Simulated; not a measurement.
Consider the formal hydrolysis of a Zn–Cl bond: `FC(F)(F)C1=CC(C(F)(F)F)=[O+][Zn-]([Cl])[O]1` + H₂O → `[OH][Zn-]1[O]C(C(F)(F)F)=CC(C(F)(F)F)=[O+]1` + HCl.

Isolated molecules relaxed with PBE0-D4/def2-TZVP; ΔE leaves out vibrations. CCSD(T)/CBS is the MP2 limit (def2-TZVPP, def2-QZVPP) plus CCSD(T) − MP2 in def2-TZVPP, frozen cores. This one scheme is used for every species. DFT in def2-TZVPP. B3LYP here is the variant with VWN-RPA as its local correlation; programs differ in this. Scalar relativity is left out up to krypton. Each species was taken in one conformer, which may not be the lowest.

Q: Is it downhill or uphill in electronic energy at CCSD(T)/CBS, and by how much? (Estimate.)

A: Computed: Uphill: ΔE = +24.9 kcal/mol.

Q: What do these levels give: revPBE-D4, revPBE, B3LYP, r2SCANh, BHLYP, HF/CBS(def2)? (An estimate is asked.)

A: Computed: revPBE-D4 22.7, revPBE 22.5, B3LYP 23.4, r2SCANh 24.8, BHLYP 26.0, HF/CBS(def2) 29.2 kcal/mol.

Largest T1 diagnostic among the species: 0.016.

From PBE to PBE0 (25 % exact exchange), in def2-TZVPP and without D4, ΔE moves by +2.7 kcal/mol. In def2-TZVPP, CCSD(T) changes the Hartree–Fock value by −6.0 kcal/mol (the triples alone add −0.6 kcal/mol) and MP2 by −6.0 kcal/mol. At CCSD(T), def2-SVP lies −1.1 kcal/mol from the extrapolated value and def2-TZVPP −1.6 kcal/mol.

Wall-clock times of runs on species here (2 to 17 atoms): CCSD(T)/def2-SVP single point (2 runs), 0.1 to 0.15 s each on 2 threads; PBE0-D4/def2-TZVP relaxation (4 runs), 0.65 to 47 s each on 2 to 11 threads, plus one NVIDIA H100 GPU for 2 of the runs. The processor was AMD EPYC 7R13 (where recorded). Some hosts were shared, so the times are rough. The program was a development build.
